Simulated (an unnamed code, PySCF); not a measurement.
This PySCF input computes a B3LYP/def2-TZVPD energy:

```python
from pyscf import gto, scf, dft

mol = gto.M(
    atom='''
    C    -1.95978446   -0.36524664   -0.65455710
    C    -0.98150458   -0.06848498    0.18115754
    F    -1.13887805    0.94419210    1.07339921
    C     0.36735416   -0.69404615    0.28983652
    C     1.47529229    0.23971068   -0.16856234
    O     2.40048314   -0.11585815   -0.84640123
    H    -1.83321235   -1.16215141   -1.37126673
    H    -2.89412056    0.17637665   -0.63334091
    H     0.42220900   -1.61484515   -0.28761002
    H     0.56052781   -0.93139823    1.34336290
    H     1.38248915    1.28955711    0.17222401
    ''',
    basis='def2-tzvpd',
    charge=0,
    spin=0,
    verbose=4,
)

mf = dft.RKS(mol, xc='b3lyp').density_fit(auxbasis='def2-universal-jkfit')
mf.grids.level = 3
mf.conv_tol = 1e-9
mf.max_cycle = 100
mf.max_memory = 1500
mf.kernel()
if not mf.converged:
    mf = mf.newton()
    mf.kernel(mf.make_rdm1())
mf.analyze()
```

Problem. Write an input for the same energy in the unnamed code and say what it gives.

Solution. 
Unnamed-code input:
```yaml
crystal:
  periodic: [false, false, false]
  atoms:
    - {symbol: C, position_ang: [-1.95978446, -0.36524664, -0.65455710]}
    - {symbol: C, position_ang: [-0.98150458, -0.06848498, 0.18115754]}
    - {symbol: F, position_ang: [-1.13887805, 0.94419210, 1.07339921]}
    - {symbol: C, position_ang: [0.36735416, -0.69404615, 0.28983652]}
    - {symbol: C, position_ang: [1.47529229, 0.23971068, -0.16856234]}
    - {symbol: O, position_ang: [2.40048314, -0.11585815, -0.84640123]}
    - {symbol: H, position_ang: [-1.83321235, -1.16215141, -1.37126673]}
    - {symbol: H, position_ang: [-2.89412056, 0.17637665, -0.63334091]}
    - {symbol: H, position_ang: [0.42220900, -1.61484515, -0.28761002]}
    - {symbol: H, position_ang: [0.56052781, -0.93139823, 1.34336290]}
    - {symbol: H, position_ang: [1.38248915, 1.28955711, 0.17222401]}
basis:
  gaussian:
    orbitals: def2-TZVPD
hamiltonian:
  xc: {name: B3LYP}
output: {forces: true}
```
It gives -330.60480 Eh, and PySCF -330.60489 Eh, a difference of 0.09 mEh, from the treatment of integrals and grids.
